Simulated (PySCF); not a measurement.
Species: C2F6S.
SMILES: `FC(F)(F)SC(F)(F)F`

Computed with TDDFT PBE0/def2-SVPD, vertical, gas phase, core orbitals frozen in the response in PySCF 2.14.0, density-fitted response routines. Isolated species at its GFN2-xTB geometry, gas phase. Torsions of this conformer, `[F:1][C:2]([F:3])([F:4])[S:5][C:6]([F:7])([F:8])[F:9]`: F1–C2–S5–C6 48°, C2–S5–C6–F7 -73°.

Computed states:

```json
{"state": "S1", "E (eV)": "5.61", "f": "0.0000"}
{"state": "S2", "E (eV)": "7.47", "f": "0.0008"}
{"state": "S3", "E (eV)": "8.27", "f": "0.083"}
{"state": "S4", "E (eV)": "8.41", "f": "0.055"}
{"state": "S5", "E (eV)": "8.94", "f": "0.0096"}
{"state": "S6", "E (eV)": "9.12", "f": "0.0001"}
{"state": "S7", "E (eV)": "9.13", "f": "0.021"}
{"state": "S8", "E (eV)": "9.28", "f": "0.028"}
```

Each state is given a Gaussian of 0.5 eV full width at half maximum, with ε(max) = 2.175×10⁸ f / Δν̃ (Δν̃ the width in cm⁻¹). The width is an assumption, not a result. The curve ends short of the highest state used, and states not computed would add to its high-energy end.

(1) What does the envelope look like, and where are its maxima?

(2) Does any computed singlet lie in the visible range?

(3) Coming from long wavelengths, where does ε first pass 100 L mol⁻¹ cm⁻¹?

## Answers

(1) 
E (eV), ε (L mol⁻¹ cm⁻¹) and a bar:
```
     4.86          0 
     4.95          0 
     5.04          0 
     5.13          0 
     5.22          0 
     5.31          0 
     5.39          0 
     5.48          0 
     5.57          0 
     5.66          0 
     5.75          0 
     5.84          0 
     5.93          0 
     6.02          0 
     6.11          0 
     6.19          0 
     6.28          0 
     6.37          0 
     6.46          0 
     6.55          0 
     6.64          0 
     6.73          0 
     6.82          0 
     6.91          1 
     6.99          3 
     7.08          8 
     7.17         16 
     7.26         26 
     7.35         37 
     7.44         45 
     7.53         52 
     7.62         76 
     7.71        168 #
     7.79        391 ##
     7.88        941 ####
     7.97       1955 ########
     8.06       3451 ###############
     8.15       5161 ######################
     8.24       6553 ############################
     8.33       7078 ##############################
     8.42       6525 ############################
     8.51       5170 ######################
     8.60       3596 ###############
     8.68       2461 ##########
```

Maxima: 149 nm (8.33 eV), ε about 7100, made up of S3 (61%) and S4 (39%) (ε in L mol⁻¹ cm⁻¹; maxima over ε = 5, shares over 10%).

(2) No computed singlet lies in the visible range (380 to 750 nm); the lowest, at 221 nm, stands 2.35 eV above its violet end (3.26 eV).

(3) At about 162 nm (7.66 eV), 2.05 eV above S1.

The TDDFT PBE0/def2-SVPD run behind this (9 atoms in its input) took 26 s of wall time on one thread (processor not recorded).
